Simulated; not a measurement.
All-electron atom: Po VI in [Xe] 4f14 5d10 6s1.

Calculated with a radial shooting solver on a logarithmic mesh with Libxc functionals: Dirac Kohn-Sham, PBE, spin-unpolarised, spherical densities, point nucleus.

Energy parts (eV):
part                       energy
total                  -605245.25
kinetic                 711439.74
electron-nucleus      -1533205.07
Hartree                 227553.60
exchange-correlation    -11033.52

Orbitals (lengths in bohr, moments of r in powers of bohr; <r^-3> diverges for s and p1/2; r(max) is where P^2 peaks; r(90%) holds 90 % of the orbital's charge):
| orbital | occ. | eigenvalue (eV) | <1/r> | r(90%) | <r^-3> | r(max) | small-component weight |
|---|---|---|---|---|---|---|---|
| 1s1/2 | 2 | -93170.49 | 105.4 | 0.0285 | - | 0.009468 | 1.03e-01 |
| 2s1/2 | 2 | -16844.88 | 26.16 | 0.102 | - | 0.05545 | 2.40e-02 |
| 2p1/2 | 2 | -16190.98 | 26.08 | 0.0887 | - | 0.04041 | 2.40e-02 |
| 2p3/2 | 4 | -13733.88 | 20.52 | 0.101 | 25470 | 0.04836 | 2.10e-02 |
| 3s1/2 | 2 | -4129.470 | 9.581 | 0.248 | - | 0.1561 | 8.09e-03 |
| 3p1/2 | 2 | -3834.318 | 9.484 | 0.239 | - | 0.1452 | 8.04e-03 |
| 3p3/2 | 4 | -3282.248 | 8.026 | 0.263 | 6077 | 0.1612 | 7.15e-03 |
| 3d3/2 | 4 | -2801.562 | 7.927 | 0.237 | 1070 | 0.1250 | 7.04e-03 |
| 3d5/2 | 6 | -2685.026 | 7.608 | 0.243 | 863.6 | 0.1293 | 6.80e-03 |
| 4s1/2 | 2 | -1002.695 | 4.078 | 0.530 | - | 0.3500 | 2.82e-03 |
| 4p1/2 | 2 | -873.8629 | 3.966 | 0.538 | - | 0.3472 | 2.72e-03 |
| 4p3/2 | 4 | -736.8837 | 3.462 | 0.587 | 1516 | 0.3793 | 2.38e-03 |
| 4d3/2 | 4 | -528.1029 | 3.269 | 0.607 | 244.1 | 0.3696 | 2.17e-03 |
| 4d5/2 | 6 | -502.5482 | 3.158 | 0.623 | 192.3 | 0.3793 | 2.09e-03 |
| 4f5/2 | 6 | -231.0406 | 2.837 | 0.672 | 43.55 | 0.3325 | 1.73e-03 |
| 5s1/2 | 2 | -226.1322 | 1.721 | 1.15 | - | 0.7538 | 7.91e-04 |
| 4f7/2 | 8 | -225.0586 | 2.795 | 0.681 | 41.17 | 0.3369 | 1.70e-03 |
| 5p1/2 | 2 | -180.7666 | 1.602 | 1.23 | - | 0.7867 | 7.03e-04 |
| 5p3/2 | 4 | -153.5030 | 1.419 | 1.35 | 298.5 | 0.8616 | 5.95e-04 |
| 5d3/2 | 4 | -89.1582 | 1.165 | 1.66 | 34.99 | 0.9778 | 4.17e-04 |
| 5d5/2 | 6 | -85.5697 | 1.126 | 1.71 | 27.11 | 1.006 | 3.94e-04 |
| 6s1/2 | 1 | -65.5357 | 0.7108 | 2.59 | - | 1.694 | 1.78e-04 |

The highest occupied level is 6s1/2 at -65.536 eV. Summed over all electrons, <r^2> = 32.88 bohr^2, which gives a Langevin (diamagnetic) susceptibility term of -26 x 10^-6 cm^3/mol. The density falls to 0.001 e/bohr^3 at r = 3.04 bohr. For comparison, the ionisation energy in NIST's Atomic Spectra Database is 69 eV (theoretical). In exact Kohn-Sham theory the highest level is minus the ionisation energy, but local and semilocal functionals leave it too shallow, through self-interaction and a potential that decays too fast; potentials with the right tail come closer.

Beside tabulated values, note that spin-unpolarised runs miss the spin-polarisation part of the exchange energy of open shells.

Timing: the run behind this needed 0.23 s (wall time) on one thread (processor not recorded).
